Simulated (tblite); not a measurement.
C5H13FSi2.
Z-matrix (Å and degrees, GFN2-xTB geometry), rows numbered from 1:
```
C 
C   1  1.5045
C   2  1.4898  1  115.12
Si  3  1.9112  2  111.56  1   -78.68
C   2  1.3393  1  121.94  3  -178.88
Si  5  1.8899  2  123.78  1   177.95
C   5  1.5023  2  118.73  1    -0.57
F   7  1.3750  5  112.30  2  -165.85
H   1  1.0896  2  111.01  3   126.46
H   1  1.0911  2  110.53  3  -114.22
H   1  1.0866  2  110.87  3     5.75
H   3  1.0918  2  109.26  1    41.90
H   3  1.0888  2  110.45  1   159.87
H   4  1.4611  3  109.71  2   -55.18
H   4  1.4664  3  109.68  2    64.73
H   4  1.4641  3  108.23  2  -176.47
H   6  1.4702  5  109.05  2   -50.36
H   6  1.4569  5  111.08  2  -169.92
H   6  1.4687  5  108.96  2    68.52
H   7  1.0971  5  111.94  2   -47.01
H   7  1.0991  5  111.44  2    75.24
```

Computed values, GFN2-xTB/tblite, gas phase, harmonic and unscaled. The method is semi-empirical: single wavenumbers can be off by several per cent or more. Modes of hydrogen on silicon can be 10 to 20 % off. One conformer, not necessarily the lowest.

Harmonic wavenumbers (cm⁻¹): 26.7, 72.8, 88.7, 93.9, 96.8, 136.1, 176.2, 206.4, 219.5, 277.8, 355.5, 404.0, 465.2, 486.6, 512.3, 533.6, 569.8, 593.3, 642.6, 734.8, 764.8, 781.0, 786.5, 794.2, 798.5, 804.6, 831.3, 925.2, 947.1, 1012.7, 1023.3, 1050.2, 1127.7, 1158.6, 1205.6, 1225.8, 1255.7, 1324.9, 1403.2, 1438.9, 1463.2, 1487.1, 1493.8, 1660.8, 2200.0, 2212.8, 2243.3, 2262.6, 2289.8, 2324.1, 2881.3, 2912.5, 2964.7, 2984.5, 3005.2, 3007.3, 3046.1.

A = 2014, B = 810.6, C = 637.1 MHz; mass 148.054 u (most abundant isotopes); point group C1, symmetry number 1.

Task: What is the zero-point energy?

Result: ½Σν̃ = 33896 cm⁻¹ = 405.48 kJ/mol.

Task: What is S at 500 K and 1 bar for an ideal gas of classical rigid rotors and harmonic oscillators?

Result: Translation 181.93, rotation 132.45, vibration 274.67: S = 589.0 J/(mol K).

Task: And Cp and H(500 K) − H(0)?

Result: Cp = 280.49 J/(mol K), of which vibrations give 247.24 (their classical limit is 57 R = 473.9); H(500 K) − H(0) = 84.19 kJ/mol without the zero-point energy, 67.56 from vibrations.

Task: What must be added to the electronic energy to get the Gibbs energy at 500 K and 1 bar?

Result: ZPE + [H(500 K) − H(0)] − T·S = 405.48 + 84.19 − 294.52 = 195.15 kJ/mol.

Task: Which modes carry the vibrational entropy at 500 K?

Result: 26.7 cm⁻¹: 29.65; 72.8 cm⁻¹: 21.33; 88.7 cm⁻¹: 19.69; 93.9 cm⁻¹: 19.22; 96.8 cm⁻¹: 18.97; 136.1 cm⁻¹: 16.16 J/(mol K); the other 51 give 149.65 together.

Hindered rotation and anharmonicity are outside this model. Other conformers, if any are populated, would add a mixing term that is left out. The structure is chiral; the term R ln 2 for an equal mix with its mirror image is left out.

The GFN2-xTB harmonic vibrations run behind this (21 atoms in its input) took 1.6 s of wall time on one thread of Arm Neoverse N1. The host was shared with other jobs, which can slow a run.
